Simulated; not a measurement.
Relaxed structures of CHBOSe, singlet (PBE0-D4/def2-TZVP; forces vanish, vibrations not checked; lower isomers may exist, and structures with a doubtful reference or unclear bonds are left out; Å). Basis: def2-TZVPP; cores frozen in the correlated methods. Filled d shells of the heavier atoms are correlated. The def2 sets are not built for correlating such inner shells, so the correlated values are less sure here.

Problem. Rank them by CCSD(T) energy, lowest first, and give each one's height above the lowest. Links in brackets join atoms within 1.22 times the sum of their covalent radii (1.1 for two metals). (An estimate is asked for; the value comes from the calculation.)
A.
CHBOSe ([O][C][B][SeH])
```
5
angstrom
B 0.4385 -0.3725 0.3255
C -0.8119 -0.7218 -0.3053
O -1.8267 -0.7658 -0.8587
Se 1.6918 -1.4044 1.1969
H 2.6736 -0.3539 1.5578
```
B.
CHBOSe ([SeH][C]1[B][O]1)
```
5
angstrom
B 0.3544 -1.8557 0.5072
C 0.3716 -0.2523 0.2459
O -0.6207 -0.9296 -0.1827
Se 0.6088 1.5400 0.0724
H -0.6463 1.8298 -0.6619
```
C.
CHBOSe ([O][CH][B][Se])
```
5
angstrom
B 0.5518 -0.2744 0.3292
C -0.9580 -0.5342 0.0073
O -1.2873 -1.3450 -0.8251
Se 2.2162 0.0179 0.6905
H -1.7252 0.0455 0.5629
```
D.
CHBOSe ([BH][C]1[O][Se]1)
```
5
angstrom
B -0.1325 1.0554 -0.2506
C -0.2966 -0.2902 -0.1132
O -0.6684 -1.5551 -0.1027
Se 0.9965 -1.4104 0.7829
H 0.1010 2.2003 -0.3164
```

Solution. By the calculation: C (0.0 kJ/mol), A (150.3 kJ/mol), B (342.8 kJ/mol), D (384.9 kJ/mol). Heights count from the lowest.

No T1 diagnostic of these runs exceeds 0.019. The restricted Hartree–Fock reference is unstable towards an unrestricted one at one or more of these structures.

For scale, one of the runs: CCSD(T)/def2-TZVPP, 155 basis functions, launched by `dft run in.yaml --threads 2 --pin off --events-out ev --progress --plain --max-ram 4352MiB`. Time: 42 s of wall clock on 2 CPU threads of an AMD EPYC 7R43; the host was shared. Peak host memory: 1.1 GiB.
